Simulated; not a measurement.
Reactions of C₂H₇BF₂Si, SMILES `C[SiH2]CB(F)F`.

Calculated with an electronic-structure code (gas phase, PBE0-D4/def2-TZVP geometries, no zero-point term in ΔE). CCSD(T)/CBS is the MP2 limit (def2-TZVPP, def2-QZVPP) plus CCSD(T) − MP2 in def2-TZVPP, frozen cores. This one scheme is used for every species. Triplets are unrestricted, without spin–orbit coupling. For Br, Ge outer-core shells are correlated without core-valence functions, which leaves a few kJ/mol of doubt a bond. Scalar relativity is left out up to krypton. One conformer a species, not always the lowest.

```csv
reaction,MP2/CBS(def2) (kJ/mol)
`C[SiH2]CB(F)F` + `C=[CH][Al]([F])[SiH3]` → `C[SiH2][Al]([F])[SiH3]` + `C=CCB(F)F`,70
`C[SiH2]CB(F)F` + `CBN(C)C` → `CN(C)B(F)F` + `CBC[SiH2]C`,29
`C[SiH2]CB(F)F` + `O[SiH](O)Br` → `CO[SiH](O)Br` + `FB(F)C[SiH3]`,106
`C[SiH2]CB(F)F` + `F[SiH2][SiH3]` → `FB(F)[SiH3]` + `C[SiH2]C[SiH2]F`,21
`C[SiH2]CB(F)F` + `Cl[Si](Cl)(Cl)[GeH3]` → `FB(F)[Si](Cl)(Cl)Cl` + `C[SiH2][CH2][GeH3]`,77
`C[SiH2]CB(F)F` + `C1=NCO1` → `C[SiH2]C1N=CO1` + `CB(F)F`,11
`C[SiH2]CB(F)F` + CH₃OH → `COB(F)F` + `C[SiH2]C`,-108
`C[SiH2]CB(F)F` + `[CH3][Al]([CH3])[Cl]` → `C[SiH2][Al]([CH3])[Cl]` + `CCB(F)F`,74
`C[SiH2]CB(F)F` → `CCB(F)F` + `[SiH2]`,318
`C[SiH2]CB(F)F` → `FB(F)C[SiH3]` + `[CH2]` (triplet),495
```

(1) Give the CCSD(T)/CBS values in the same order. (An estimate is asked.)

Largest T1 diagnostic: 0.015, for `C1=NCO1`.

Results:

(1) The program gave: 60, 29, 100, 23, 75, 12, -109, 64, 295, 480 kJ/mol.

Wall-clock times of runs on species here (3 to 16 atoms): PBE0-D4/def2-TZVPP single point (27 runs), 0.25 to 8 s each on 2 to 4 threads, plus one NVIDIA H100 GPU for 2 of the runs; PBE0-D4/def2-TZVP vibrational analysis (18 runs), 0.9 s to 9.8 min each on 2 to 4 threads, plus one NVIDIA H100 GPU for one of the runs. They ran on various AMD EPYC, Arm Neoverse and Intel Xeon processors (where recorded). Some hosts and some GPUs were shared with other jobs. The program was a development build.
